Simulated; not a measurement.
## Molecular dynamics of C$_{2}$H$_{10}$AlNSi

Input file:

```yaml
crystal:
  periodic: [false, false, false]
  atoms:
    - { symbol: C, position_ang: [-1.533061, -0.464595, 0.896248] }
    - { symbol: Si, position_ang: [0.32298, -0.175015, 0.95023] }
    - { symbol: "N", position_ang: [1.102152, -1.731522, 0.574612] }
    - { symbol: C, position_ang: [0.751995, 1.201776, -0.259647] }
    - { symbol: Al, position_ang: [-0.12538, 0.997727, -1.944058] }
    - { symbol: H, position_ang: [-1.83932, -1.233421, 1.615702] }
    - { symbol: H, position_ang: [-1.862164, -0.801328, -0.096717] }
    - { symbol: H, position_ang: [-2.086795, 0.453029, 1.133] }
    - { symbol: H, position_ang: [0.729708, 0.164694, 2.297976] }
    - { symbol: H, position_ang: [0.974617, -1.968974, -0.442554] }
    - { symbol: H, position_ang: [2.145271, -1.644132, 0.674439] }
    - { symbol: H, position_ang: [1.843477, 1.205905, -0.391809] }
    - { symbol: H, position_ang: [0.49619, 2.160996, 0.208818] }
    - { symbol: H, position_ang: [0.240429, -0.182275, -2.797921] }
    - { symbol: H, position_ang: [-1.181898, 1.966436, -2.38882] }
basis:
  gaussian: { orbitals: STO-3G }
hamiltonian:
  xc: b3lyp
  dispersion: d4
md:
  timestep: 0.5
  n_steps: 544
  ensemble: nve
  temperature: 300.0
  initial_velocities: maxwell_boltzmann
  seed: 880687
  masses: [{ species: H, mass: 2.014 }]
scf:
  lower_state_search: "off"
```

Launched with:

```bash
$ dft run input.yaml --threads 1 --pin off --max-ram 2048MiB --backend cpu --events-out ev --progress --plain --runs-dir out
```

It starts from a relaxed structure.

Output, in part (step lines, the closing report, with atoms numbered from 0):

```
md step     0: t =     0.00 fs  T =   300.0 K  F+E_penalty+E_count = -17987.35847946 eV  E_kin = 0.504114 eV  conserved = -17986.85436547 eV  (13 SCF iters)
md step     1: t =     0.50 fs  T =   293.7 K  F+E_penalty+E_count = -17987.34768798 eV  E_kin = 0.493522 eV  conserved = -17986.85416634 eV  (17 SCF iters)
md step     2: t =     1.00 fs  T =   275.8 K  F+E_penalty+E_count = -17987.31723917 eV  E_kin = 0.463477 eV  conserved = -17986.85376249 eV  (17 SCF iters)
md step     3: t =     1.50 fs  T =   250.0 K  F+E_penalty+E_count = -17987.27326691 eV  E_kin = 0.420014 eV  conserved = -17986.85325291 eV  (18 SCF iters)
md step     4: t =     2.00 fs  T =   220.7 K  F+E_penalty+E_count = -17987.22366076 eV  E_kin = 0.370919 eV  conserved = -17986.85274193 eV  (18 SCF iters)
md step     5: t =     2.50 fs  T =   192.9 K  F+E_penalty+E_count = -17987.17641451 eV  E_kin = 0.324094 eV  conserved = -17986.85232073 eV  (18 SCF iters)
md step     6: t =     3.00 fs  T =   170.3 K  F+E_penalty+E_count = -17987.13816119 eV  E_kin = 0.286105 eV  conserved = -17986.85205571 eV  (13 SCF iters)
md step     7: t =     3.50 fs  T =   155.4 K  F+E_penalty+E_count = -17987.11310188 eV  E_kin = 0.261122 eV  conserved = -17986.85198015 eV  (13 SCF iters)
[... lines left out ...]
md step   541: t =   270.50 fs  T =   127.7 K  F+E_penalty+E_count = -17987.06705606 eV  E_kin = 0.214565 eV  conserved = -17986.85249080 eV  (12 SCF iters)
md step   542: t =   271.00 fs  T =   143.6 K  F+E_penalty+E_count = -17987.09405630 eV  E_kin = 0.241267 eV  conserved = -17986.85278950 eV  (12 SCF iters)
md step   543: t =   271.50 fs  T =   161.2 K  F+E_penalty+E_count = -17987.12394772 eV  E_kin = 0.270807 eV  conserved = -17986.85314097 eV  (11 SCF iters)
md step   544: t =   272.00 fs  T =   177.1 K  F+E_penalty+E_count = -17987.15106065 eV  E_kin = 0.297601 eV  conserved = -17986.85345957 eV  (12 SCF iters)
Total energy: -17987.15128303 eV, -661.0156175225 hartree
Atom 0 at    -1.473797    -0.577084     0.635098 Å, force    -0.169570    -0.388464    -1.370441 eV/Å
Atom 1 at     0.353166    -0.172374     0.920299 Å, force    -1.223593     1.088034     0.366514 eV/Å
Atom 2 at     1.161909    -1.706623     0.826979 Å, force     1.751633     0.132342     0.696736 eV/Å
Atom 3 at     0.888110     1.108174    -0.369629 Å, force     1.535959    -0.338740     1.169388 eV/Å
Atom 4 at    -0.262338     1.120095    -1.838105 Å, force    -0.397069     0.040257    -0.683325 eV/Å
Atom 5 at    -2.021439    -0.900385     1.518933 Å, force     0.015687    -0.087360     0.373190 eV/Å
Atom 6 at    -1.512067    -1.428600    -0.095681 Å, force    -0.161124     0.612243     0.562568 eV/Å
Atom 7 at    -2.073407     0.245437     0.177250 Å, force     0.496283    -0.287680     0.315859 eV/Å
Atom 8 at     0.496918     0.360320     2.270558 Å, force     0.167733    -0.062323    -0.244314 eV/Å
Atom 9 at     0.779362    -2.302257     0.090928 Å, force    -0.443808    -0.755753    -0.974389 eV/Å
Atom 10 at     2.191884    -1.597874     0.587568 Å, force    -0.667006    -0.191634     0.225167 eV/Å
Atom 11 at     1.947592     0.822837    -0.613617 Å, force    -0.836671     0.443764    -0.045342 eV/Å
Atom 12 at     0.936367     2.078431     0.157238 Å, force     0.055281    -0.205024    -0.286430 eV/Å
Atom 13 at    -0.288071    -0.063366    -2.751180 Å, force     0.009197    -0.106986    -0.080046 eV/Å
Atom 14 at    -1.164529     2.286098    -2.073772 Å, force    -0.132932     0.107325    -0.025132 eV/Å
Dipole moment:     0.131010     0.116023    -0.272712 e Å
```

The steps, from the saved trajectory:

```
time (fs)  T (K)  potential energy less start (eV)  conserved less start (meV/atom)
      0.0    300                             0.000                             0.00
      9.0     87                             0.360                             0.15
     18.0    230                             0.118                             0.07
     27.0    142                             0.267                             0.08
     36.0    167                             0.226                             0.13
     45.0    152                             0.250                             0.07
     54.0    152                             0.251                             0.09
     63.0    129                             0.289                             0.12
     72.0    139                             0.271                             0.06
     81.0    123                             0.299                             0.14
     90.0    125                             0.295                             0.06
     99.0    154                             0.247                             0.09
    108.0     84                             0.366                             0.14
    117.0    163                             0.232                             0.06
    126.0    104                             0.331                             0.15
    135.0    113                             0.316                             0.10
    144.0    162                             0.233                             0.08
    153.0     95                             0.347                             0.14
    162.0    184                             0.196                             0.07
    171.0    121                             0.303                             0.12
    180.0    176                             0.210                             0.10
    189.0    182                             0.200                             0.05
    198.0    143                             0.267                             0.14
    207.0    208                             0.154                             0.03
    216.0    144                             0.264                             0.11
    225.0    171                             0.219                             0.09
    234.0    171                             0.218                             0.06
    243.0    151                             0.252                             0.11
    252.0    123                             0.298                             0.10
    261.0    165                             0.229                             0.07
    270.0    116                             0.311                             0.14
```

All steps were run. The conserved energy stayed within 0.18 meV per atom of its start (net change 0.06 meV per atom), so the integration is sound. The temperature averaged 0.50 of the 300 K drawn at the start: a run that starts near a minimum puts about half its kinetic energy into the potential. A run of 0.27 ps of so small a system gives no equilibrium averages. Limits of this set-up: minimal basis.

The same pairs are bonded in the first frame and the last. Pairs count as bonded within 1.25 times the sum of covalent radii (0.12 Å more for H–H).

Last frame:

```xyz
15
Properties=species:S:1:pos:R:3
C -1.474 -0.577 0.635
Si 0.353 -0.172 0.920
N 1.162 -1.707 0.827
C 0.888 1.108 -0.370
Al -0.262 1.120 -1.838
H -2.021 -0.900 1.519
H -1.512 -1.429 -0.096
H -2.073 0.245 0.177
H 0.497 0.360 2.271
H 0.779 -2.302 0.091
H 2.192 -1.598 0.588
H 1.948 0.823 -0.614
H 0.936 2.078 0.157
H -0.288 -0.063 -2.751
H -1.165 2.286 -2.074
```

Time of the run: 18 min on 1 thread of Arm Neoverse V2 (shared host), peak memory 0.097 GiB.
